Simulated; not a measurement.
The structure below was handed to an optimiser as a first guess. CH6Cl2Si2 (intended: SMILES [SiH3][C@H](Cl)[SiH2]Cl), all coordinates scaled by 0.85.

```xyz
11

Si    -1.3351     0.2693    -0.0775
C      0.0009    -0.5461    -0.3399
Cl    -0.0985    -1.8997     0.3257
Si     1.2367     0.2525     0.2571
Cl     2.7458    -0.6201    -0.1029
H     -1.2569     1.3873    -0.6309
H     -1.4975     0.4228     1.1524
H     -2.3054    -0.3606    -0.5502
H      0.1203    -0.6601    -1.2682
H      1.2860     1.3892    -0.2605
H      1.1039     0.3655     1.4949
```
Charge 0, spin multiplicity 1.

Describe the outcome of relaxing it with B3LYP (VWN5)/def2-TZVP, restricted as run.

After 13 energy evaluations the energy has fallen by 222.7 kcal/mol and the intended bonds are there. Against the start: No longer counted as bonds: Si1–Cl3 (2.53 → 3.01 Å), Si1–Si4 (2.59 → 3.20 Å), Cl3–Si4 (2.53 → 3.02 Å). The end point (C1): minimum.

Final geometry:
```xyz
11

Si    -1.6457     0.3241    -0.1142
C      0.0041    -0.5826    -0.3585
Cl    -0.1444    -2.2328     0.4052
Si     1.5255     0.2862     0.3289
Cl     3.2499    -0.7120    -0.2127
H     -1.5781     1.6257    -0.8233
H     -1.8729     0.5589     1.3286
H     -2.7398    -0.4958    -0.6764
H      0.1507    -0.7578    -1.4269
H      1.5940     1.6452    -0.2514
H      1.4569     0.3409     1.8007
```

Bonds are judged by distance (1.2 times the sum of covalent radii, 1.32 for bridging hydrogen, 1.5 where pieces are held stiffly; atoms across a flat four-ring of two O, N, S or halogen bridges, and doubly bridged s-block atoms, are not joined).
